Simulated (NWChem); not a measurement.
System: AlH2OCl3; SMILES of its parts O.[Cl][Al]([Cl])[Cl]

NWChem input:

```
start job
memory heap 200 mb stack 900 mb global 1100 mb
geometry units angstroms noautosym nocenter noautoz
  Al    -0.081871    -0.127244    -0.021842
  Cl    -1.277959    -1.719823     0.673836
  Cl     2.039255    -0.367127     0.052394
  Cl    -0.836143     1.858601     0.202333
  O     -0.194467    -0.139392    -2.001004
  H     -0.517085     0.751806    -2.262963
  H      0.730021    -0.212241    -2.328043
end
basis spherical
  Al library 6-31+g*
  Cl library 6-31+g*
  O library 6-31+g*
  H library 6-31+g*
end
dft
  xc bhlyp
  iterations 150
end
property
  response 1 0.0
end
task dft property
```

All runs use the structure optimised with PBE-D3(BJ)/def2-SVP.

Static field.

Question: Predict the main results of this run. (BHandHLYP/6-31+G* (spherical d).) Quantities: isotropic polarisability (bohr³); anisotropy (bohr³).

Answer: 
- isotropic polarisability (bohr³): 57.6
- anisotropy (bohr³): 15.5
